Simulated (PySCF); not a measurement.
# A series of related compounds

GIAO PBE0/pcSseg-1 with x2c-TZVPall-2c (s decontracted) on the heavy atoms, X2C, PBE0-D3(BJ)/def2-SVP geometries, gas phase, PySCF. M is the heaviest atom of each compound, L the lightest kind of atom bonded to it; the spin change is spin–orbit less spin-free X2C; one conformer each, equivalent atoms averaged; a dash stands where the basis or a missing run makes a value unusable.

Known, with spin–orbit coupling:
```csv
compound,M,"σ(M), ppm","δ(M), ppm (reference)",L,"σ(L), ppm","spin change at L, ppm","size of Vzz(M), au"
In(NCMe)Cl3,In,4029,-51 (InCl4-),N,21.6,+0.4,2.50
```

Fill in the table for: In(OCMe2)Cl3; In(CNMe)Cl3; In(NH2Me)Cl3; In(PMe2H)Cl3.

Results:


```
    compound   M  σ(M), ppm  δ(M), ppm (reference)  L  σ(L), ppm  spin change at L, ppm  size of Vzz(M), au
In(OCMe2)Cl3  In       4029           -51 (InCl4-)  O     -202.3                   +2.3                2.24
 In(CNMe)Cl3  In       3991           -12 (InCl4-)  C       37.2                   -2.0                1.95
In(NH2Me)Cl3  In       3945            34 (InCl4-)  N      220.3                   +0.1                1.55
In(PMe2H)Cl3  In       3899            80 (InCl4-)  –          –                      –                1.15
```

Cost: 10 timed runs behind this (inputs of 10 to 14 atoms) took 51 s to 6.4 min of wall time each (median 2.3 min), on one thread of various AMD EPYC, Arm Neoverse and Intel Xeon processors. The hosts were shared with other jobs, which can slow a run.
